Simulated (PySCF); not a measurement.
**TDDFT excited states: C4H5BrO**

C4H5BrO.
SMILES: `C(Br)(OC=C)=C`

Level of theory: TDDFT CAM-B3LYP/def2-SVPD, vertical, gas phase, core orbitals frozen in the response in PySCF 2.14.0, density-fitted response routines. Geometry: PBE0-D3(BJ)/def2-SVP, one conformer, isolated molecule. The CAM-B3LYP/def2-SVPD calculation is non-relativistic and has no spin–orbit coupling, an omission that weighs most on bromine. Torsions of this conformer, `[CH2:1]=[CH:2][O:3][C:4](=[CH2:5])[Br:6]`: C1–C2–O3–C4 175°, C2–O3–C4–C5 133°.

Problem. What does the calculation give for the low-lying excited states?

Solution. 

```json
{"state": "S1", "E (eV)": "5.45", "λ (nm)": "227.3", "ν̃ (cm⁻¹)": "43990", "f": "0.012", "|μ| (D)": "0.77", "main configurations (H = HOMO, L = LUMO)": "H→L (65%), H-1→L (22%)"}
{"state": "S2", "E (eV)": "6.17", "λ (nm)": "200.9", "ν̃ (cm⁻¹)": "49770", "f": "0.365", "|μ| (D)": "3.95", "main configurations (H = HOMO, L = LUMO)": "H→L+1 (93%)"}
{"state": "S3", "E (eV)": "6.43", "λ (nm)": "192.8", "ν̃ (cm⁻¹)": "51860", "f": "0.117", "|μ| (D)": "2.19", "main configurations (H = HOMO, L = LUMO)": "H-1→L (48%), H→L (21%), H-1→L+1 (10%)"}
{"state": "S4", "E (eV)": "6.63", "λ (nm)": "187.1", "ν̃ (cm⁻¹)": "53450", "f": "0.0001", "|μ| (D)": "0.08", "main configurations (H = HOMO, L = LUMO)": "H-2→L (79%)"}
{"state": "S5", "E (eV)": "6.80", "λ (nm)": "182.5", "ν̃ (cm⁻¹)": "54810", "f": "0.041", "|μ| (D)": "1.26", "main configurations (H = HOMO, L = LUMO)": "H-1→L+1 (35%), H→L+2 (25%), H→L+3 (25%)"}
{"state": "S6", "E (eV)": "6.88", "λ (nm)": "180.1", "ν̃ (cm⁻¹)": "55510", "f": "0.151", "|μ| (D)": "2.41", "main configurations (H = HOMO, L = LUMO)": "H-1→L+1 (42%), H→L+2 (23%), H-1→L (12%)"}
```

The lowest singlet lies at 5.45 eV (227 nm, ultraviolet) and is weak; its leading configuration is HOMO→LUMO (65%). The strongest level in the table is S2 at 6.17 eV (201 nm, f = 0.365). Löwdin shares by element: HOMO carbon 51% or more, oxygen 19% (atoms not listed hold the other 30%); LUMO bromine 52%, carbon 34% or more. The oscillator strengths of these states sum to 0.688; summed over the whole spectrum of an exact calculation they would give the number of electrons, 72 (Thomas–Reiche–Kuhn). Weighted by f, the mean energy of these states is 6.40 eV. Of the 6 states listed, 5 reach f = 0.01 and 1 stays under 0.0005. Singlets were solved by full linear response.

On one thread of an AMD EPYC, on a shared host, this took 66 s of wall time and 0.84 GiB of memory at its peak.
